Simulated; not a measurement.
`C[CH](N)[SbH2]` + H₂O → `[OH][SbH2]` + `CCN`  (formal hydrolysis of the Sb–C bond)

Program: an electronic-structure code. Geometries: PBE0-D4/def2-TZVP. ΔE: electronic, gas phase. CCSD(T)/CBS adds triple-zeta CCSD(T) − MP2 to the extrapolated MP2 energy (def2 sets, frozen cores). This one scheme is used for every species. DFT in def2-TZVPP. B3LYP here is the variant with VWN-RPA as its local correlation; programs differ in this. def2 core potentials past Kr. For Sb outer-core shells are correlated without core-valence functions, which leaves a few kJ/mol of doubt a bond. One conformer a species, not always the lowest.

| level | ΔE (kcal/mol) | difference from CCSD(T)/CBS |
| --- | --- | --- |
| r2SCAN-D4 | -6.1 | -1.9 |
| PBE0-D4 | -4.4 | -0.2 |
| B3LYP-D4 | -6.2 | -2.0 |
| ωB97M-V | -6.4 | -2.2 |
| B2PLYP | -7.4 | -3.2 |
| PBE | -6.4 | -2.2 |
| B3LYP | -9.3 | -5.1 |
| MP2/def2-TZVPP | -2.5 | 1.7 |
| CCSD/def2-TZVPP | -5.2 | -1.0 |
| CCSD(T)/def2-TZVPP | -4.2 | 0.0 |
| HF/def2-QZVPP | -12.2 | -8.0 |
| MP2/def2-QZVPP | -2.8 | 1.4 |
| SCS-MP2/def2-QZVPP | -5.5 | -1.3 |
| HF/CBS(def2) | -12.3 | -8.1 |
| MP2/CBS(def2) | -2.6 | 1.6 |
| CCSD/CBS(def2) | -5.2 | -1.0 |
| CCSD(T)/CBS | -4.2 | 0 |

Largest T1 diagnostic among the species: 0.014.

The D4 term adds +3.1 kcal/mol with B3LYP and +1.7 kcal/mol with PBE0; it sums over pairs of atoms, weighted by their polarisabilities, and B3LYP, whose exchange is more repulsive, gets the larger term. In def2-TZVPP, CCSD(T) changes the Hartree–Fock value by +7.4 kcal/mol (the triples alone add +1.0 kcal/mol) and MP2 changes it by +9.0 kcal/mol.

CCSD(T)/CBS has its own doubt, a few kJ/mol and more with outer-core shells, so smaller differences from it don't rank the levels.

Wall-clock times of runs on species here (3 to 12 atoms): PBE0-D4/def2-TZVPP single point (4 runs), 0.2 to 3 s each on 2 to 4 threads; r2SCAN-D4/def2-TZVPP single point (4 runs), 0.45 to 5.5 s each on 2 to 4 threads; PBE0-D4/def2-TZVP relaxation (4 runs), 0.8 to 25 s each on 2 to 4 threads; PBE0-D4/def2-TZVP vibrational analysis (3 runs), 0.8 to 47 s each on 2 threads. The processor was Arm Neoverse V1 (where recorded). Some hosts were shared with other jobs. The program was a development build.
